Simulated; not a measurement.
Task: The radium ion Ra+, configuration [Rn] 7s1 (the NIST ground configuration). All-electron calculation, scalar-relativistic Kohn-Sham, LDA (Slater exchange, Perdew-Wang correlation), spin-polarised, spherical densities, finite nucleus; open shells are filled with parallel spins first (spin-orbit coupling, left out, can overturn this in heavy ions); Fermi nuclear charge, rms radius 5.7211 fm. Program: a radial shooting solver on a logarithmic mesh with Libxc functionals. Some entries of the table are withheld. Estimate them.

orbital  occ.  eigenvalue (Ry)  r(max) (bohr)
1s up       1        -7647.347       0.008793
1s down     1        -7647.346       0.008793
2s up       1        -1406.039        0.05170
2s down     1        -1406.039        0.05170
2p up       3        -1185.967        0.04365
2p down     3        -1185.967        0.04365
3s up       1        -349.0881         0.1460
3s down     1        -349.0878         0.1460
3p up       3        -287.2326         0.1476
3p down     3        -287.2323         0.1476
3d up       5        -229.5958         0.1204
3d down     5        -229.5955         0.1204
4s up       1        -85.89463         0.3261
4s down     1        -85.89420         0.3261
4p up       3        -65.63993         0.3465
4p down     3        -65.63945         0.3465
4d up       5        -43.94464         0.3504
4d down     5        -43.94411         0.3504
4f up       7        -20.47847         0.3076
4f down     7        -20.47792         0.3076
5s up       1        -18.23110         0.6882
5s down     1        -18.23006         0.6882
5p up       3        -12.15720         0.7648
5p down     3        -12.15587         0.7648
5d up       5         -5.51586            (1)
5d down     5         -5.51387            (2)
6s up       1         -3.00519          1.514
6s down     1         -3.00114          1.514
6p up       3         -1.64769            (3)
6p down     3         -1.63844            (4)
7s up       1              (5)          3.804
7s down     0              (6)          3.779

Result: 
(1) 5d up r(max) (bohr): 0.8816
(2) 5d down r(max) (bohr): 0.8816
(3) 6p up r(max) (bohr): 1.829
(4) 6p down r(max) (bohr): 1.827
(5) 7s up eigenvalue (Ry): -0.60147
(6) 7s down eigenvalue (Ry): -0.55735

The calculation behind this took 0.39 s on one thread (processor not recorded).
